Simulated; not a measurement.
Input:

Input:
```yaml
crystal:
  periodic: [false, false, false]
  atoms:
    - {symbol: C, position_ang: [-0.55605097, 0.18033122, 0.03102555]}
    - {symbol: N, position_ang: [0.60071743, -0.32134114, -0.04481058]}
    - {symbol: H, position_ang: [-1.42101256, -0.48252082, -0.00491200]}
    - {symbol: H, position_ang: [-0.76996694, 1.24934935, 0.13218350]}
    - {symbol: H, position_ang: [1.32226330, 0.40057215, 0.00024922]}
basis:
  gaussian:
    orbitals: def2-TZVPD
hamiltonian:
  xc: {name: wB97X}
total_charge: -1
magnetization: {spin_polarized: true, initial_magnetization: 1}
```

Question: Which total energy does the run end on?

Answer: -94.57157 Eh (wB97X/def2-TZVPD). The basis has 101 functions.
